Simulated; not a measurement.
Excited configurations of Pa13+: one electron is placed in a higher orbital outside [Xe] 4f14 5d9. The ground configuration is [Xe] 4f14 5d10. All-electron calculation, scalar-relativistic Kohn-Sham, PBEsol, spin-unpolarised, spherical densities, point nucleus. Program: a radial shooting solver on a logarithmic mesh with Libxc functionals. Excitation = E - E(ground); binding = E(ion) - E, where the ion is the core of charge +14; n* = 14/sqrt(2 binding) in atomic units. These energies are relativistic, and a one-electron ion of charge +14 with no core already has n* below n in this formula (scalar-relativistic equation, point nucleus: 5f 4.999, 6p 5.997, 6f 5.999, 7s 6.995, 7d 6.998). The quantum defect is therefore taken as that value minus n*, so that it holds no relativistic shift of the bare ion.

| outer orbital | excitation (eV) | binding (eV) | n* | quantum defect | eigenvalue (eV) |
|---|---|---|---|---|---|
| 5f | 103.46 | 192.65 | 3.721 | 1.279 | -182.24 |
| 6p | 102.38 | 193.72 | 3.710 | 2.287 | -186.32 |
| 6f | 180.31 | 115.79 | 4.799 | 1.200 | -111.00 |
| 7s | 162.03 | 134.07 | 4.460 | 2.536 | -129.70 |
| 7d | 196.52 | 99.584 | 5.175 | 1.824 | -96.143 |

The Delta-SCF ionisation energy is 296.11 eV (NIST Atomic Spectra Database: 292 eV, theoretical). Self-interaction in the functional shifts the binding energies and quantum defects, so they are the method's values and not measured ones. Spin polarisation and multiplet splitting are left out, so open shells lie too high by an amount that depends on their filling. Spin-orbit splitting is averaged out at the scalar-relativistic level.

Beside tabulated values, note that spin-unpolarised runs miss the spin-polarisation part of the exchange energy of open shells, and scalar-relativistic runs lack spin-orbit coupling.

Time and hardware: 7 timed runs behind this took 0.18 to 0.22 s of wall time each (median 0.21 s), on one thread (processor not recorded).
